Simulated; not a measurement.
Values are calculated unless marked as measured or tabulated.
Species: Kr2+. Configuration: [Ar] 3d10 4s1.5 4p4 4d0.5 (fractional occupations, a model configuration). Code: a radial shooting solver on a logarithmic mesh with Libxc functionals. Model: Dirac Kohn-Sham, B86b exchange with PBE correlation, spin-unpolarised, spherical densities, finite nucleus; open shells fill j = l - 1/2 first; Fermi nuclear charge, rms radius 4.1884 fm.

Radial electron density D(r) = 4 pi r^2 rho(r):

| r (bohr) | D(r) (e/bohr) |
|---|---|
| 0.001849 | 1.500 |
| 0.002447 | 2.466 |
| 0.003237 | 3.999 |
| 0.004249 | 6.284 |
| 0.005622 | 9.772 |
| 0.007439 | 14.72 |
| 0.009843 | 21.26 |
| 0.01302 | 29.08 |
| 0.01723 | 37.03 |
| 0.0228 | 43.08 |
| 0.02993 | 44.99 |
| 0.0396 | 42.28 |
| 0.05239 | 37.93 |
| 0.06932 | 38.06 |
| 0.09172 | 45.51 |
| 0.1214 | 53.11 |
| 0.1606 | 49.33 |
| 0.2108 | 36.36 |
| 0.2789 | 29.83 |
| 0.369 | 35.20 |
| 0.4882 | 35.59 |
| 0.646 | 23.17 |
| 0.8547 | 10.47 |
| 1.131 | 5.741 |
| 1.484 | 4.672 |
| 1.964 | 2.894 |
| 2.599 | 1.071 |
| 3.438 | 0.2515 |
| 4.549 | 0.04605 |
| 6.019 | 0.006184 |
| 7.964 | 0.0003830 |

D(r) has 3 maxima, at r = 0.0292, 0.129, 0.430 bohr, and minima at 0.0605, 0.274 bohr, inside which lie 2.09, 11.06 electrons.

The calculation behind this took 0.15 s of wall time on one thread of Arm Neoverse N1. The host was shared with other jobs, which can slow a run.
